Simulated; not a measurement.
Program: an electronic-structure code.

The input (input.yaml):

```yaml
crystal:
  periodic: [false, false, false]
  atoms:
    - { symbol: B, position_ang: [0.134347, -0.844939, -0.018914] }
    - { symbol: Cl, position_ang: [-0.045639, -0.348791, 1.690669] }
    - { symbol: O, position_ang: [1.374428, -1.13455, -0.463581] }
    - { symbol: H, position_ang: [1.377044, -1.389436, -1.396416] }
    - { symbol: O, position_ang: [-0.944793, -0.926497, -0.837179] }
    - { symbol: H, position_ang: [-1.778145, -0.693562, -0.41017] }
    - { symbol: H, position_ang: [-0.123643, 3.481225, 1.30536] }
    - { symbol: H, position_ang: [-0.077199, 2.72815, 1.410132] }
basis:
  gaussian: { orbitals: def2-SVP }
hamiltonian:
  xc: b3lyp
neb:
  order_check: false
  images: 1
  f_tol: 0.03
  max_iterations: 8
  climbing: false
  final_atoms:
    - { symbol: B, position_ang: [0.134347, -0.844939, -0.018914] }
    - { symbol: Cl, position_ang: [-0.045639, -0.348791, 1.690669] }
    - { symbol: O, position_ang: [1.374428, -1.13455, -0.463581] }
    - { symbol: H, position_ang: [1.377044, -1.389436, -1.396416] }
    - { symbol: O, position_ang: [-0.944793, -0.926497, -0.837179] }
    - { symbol: H, position_ang: [-1.778145, -0.693562, -0.41017] }
    - { symbol: H, position_ang: [-0.123643, 3.481225, 1.30536] }
    - { symbol: H, position_ang: [-0.077199, 2.72815, 1.410132] }
  initial_path: idpp
```

Command:

```bash
$ dft run input.yaml --threads 1 --pin off --max-ram 2048MiB --backend cpu --events-out ev --progress --plain --runs-dir out
```

**Question.** What does the program answer?

**Answer.** The input was rejected before any iteration.

```
Error: invalid value for `neb.final_atoms`: is identical to crystal.atoms — the two endpoints must differ for a path to exist
```

The B3LYP/def2-SVP path search behind this (8 atoms in its input) lasted 0.03 s of wall time on one thread of Arm Neoverse V1. The host was shared, and the program was a development build.
